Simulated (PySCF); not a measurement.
PySCF input:

```python
from pyscf import gto, scf, dft

mol = gto.M(
    atom='''
    In   -0.00000000   -0.00000000   -0.67617906
    Cl    0.00000000    0.00000000    1.94898670
    ''',
    basis='def2-tzvpd',
    ecp='def2-tzvp',
    charge=-1,
    spin=1,
    symmetry='C2v',
    verbose=4,
)

mf = dft.UKS(mol, xc='bp86').density_fit(auxbasis='def2-universal-jkfit')
mf.grids.level = 3
mf.conv_tol = 1e-9
mf.max_cycle = 100
mf.max_memory = 1500
mf.kernel()
if not mf.converged:
    mf = mf.newton()
    mf.kernel(mf.make_rdm1())
mf.analyze()
```

Problem. Predict the final energy.

Solution. -650.61295 Eh (BP86/def2-TZVPD).
